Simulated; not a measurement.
Gas-phase electronic energies from the program, PBE0-D4/def2-TZVP geometries. CCSD(T)/CBS is the MP2 limit (def2-TZVPP, def2-QZVPP) plus CCSD(T) − MP2 in def2-TZVPP, frozen cores. Functionals use def2-TZVPP. B3LYP here is the variant with VWN-RPA as its local correlation; programs differ in this. Elements past krypton have def2 core potentials. For I outer-core shells are correlated without core-valence functions, which leaves a few kJ/mol of doubt a bond. Each species was taken in one conformer, which may not be the lowest.

`CSc1ccccc1` + `[CH3][AlH][I]` → `C[CH2][AlH][I]` + `Sc1ccccc1`  (formal exchange of groups at a C–S bond)

```tsv
species	B3LYP-D4 energy (Eh)
`CSc1ccccc1`	-669.91524
`[CH3][AlH][I]`	-580.86518
`C[CH2][AlH][I]`	-620.19282
`Sc1ccccc1`	-630.58177
```

Work out ΔE.

ΔE = (-620.19282) + (-630.58177) − (-669.91524) − (-580.86518) = 0.00583 Eh = +3.7 kcal/mol. CCSD(T)/CBS gives +3.3 kcal/mol.

Largest T1 diagnostic among the species: 0.011.

Wall times of runs on species here: PBE0-D4/def2-TZVP vibrational analysis (2 runs), 68 s to 2.8 min each. They ran on 2 threads of AMD EPYC 7R13 (where recorded), plus one NVIDIA H100 GPU for one of the runs. Some shared hosts and GPUs; development build.
